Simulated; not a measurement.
One change: `N#[C][Ge]([F])([F])[Cl]` becomes `N#[C][Ge]([F])([F])[F]`.

PBE0-D4/def2-TZVP geometries, multiplicity 1.

Scalar relativity is left out up to krypton.

```csv
property,`N#[C][Ge]([F])([F])[Cl]`
LUMO energy (PBE/def2-TZVPP) / eV,-2.67
LUMO energy (ωB97M-V/def2-TZVPP) / eV,0.53
HOMO energy (PBE/def2-TZVPP) / eV,-9.14
HOMO energy (ωB97M-V/def2-TZVPP) / eV,-12.96
zero-point energy (PBE0-D4/def2-TZVP) / kJ/mol,38.4
size of the dipole moment (ωB97M-V/def2-TZVPP) / D,1.83
```

Problem. What does the change do to each property? (An estimate is asked.)

Solution. The program gave:
```json
{"property": "LUMO energy (PBE/def2-TZVPP) / eV", "`N#[C][Ge]([F])([F])[F]`": "-2.67", "shift": "0.00"}
{"property": "LUMO energy (ωB97M-V/def2-TZVPP) / eV", "`N#[C][Ge]([F])([F])[F]`": "0.51", "shift": "-0.02"}
{"property": "HOMO energy (PBE/def2-TZVPP) / eV", "`N#[C][Ge]([F])([F])[F]`": "-9.66", "shift": "-0.52"}
{"property": "HOMO energy (ωB97M-V/def2-TZVPP) / eV", "`N#[C][Ge]([F])([F])[F]`": "-13.67", "shift": "-0.71"}
{"property": "zero-point energy (PBE0-D4/def2-TZVP) / kJ/mol", "`N#[C][Ge]([F])([F])[F]`": "41.0", "shift": "2.6"}
{"property": "size of the dipole moment (ωB97M-V/def2-TZVPP) / D", "`N#[C][Ge]([F])([F])[F]`": "0.84", "shift": "-0.99"}
```

With PBE0 the HOMO falls by 0.66 eV and the LUMO falls by 0.05 eV, so the gap widens by about 0.61 eV. PBE moves the HOMO by -0.52 eV and ωB97M-V by -0.71 eV. Dipoles are sizes alone; their direction can turn.

Positive LUMOs are unbound, so they and the gaps depend on the basis.

Wall-clock times of runs on species here (6 atoms): PBE0-D4/def2-TZVPP single point (2 runs), 1.5 to 1.6 s each; B97M-V/def2-TZVPP single point (2 runs), 2.5 to 4 s each; wB97M-V/def2-TZVPP single point (2 runs), 4.6 to 7 s each; PBE0-D4/def2-TZVP relaxation (2 runs), 12 to 14 s each; PBE0-D4/def2-TZVP vibrational analysis (2 runs), 44 to 58 s each. They ran on 4 threads of Arm Neoverse V2 or Intel Xeon 6975P-C. The hosts were shared, and the program was a development build.
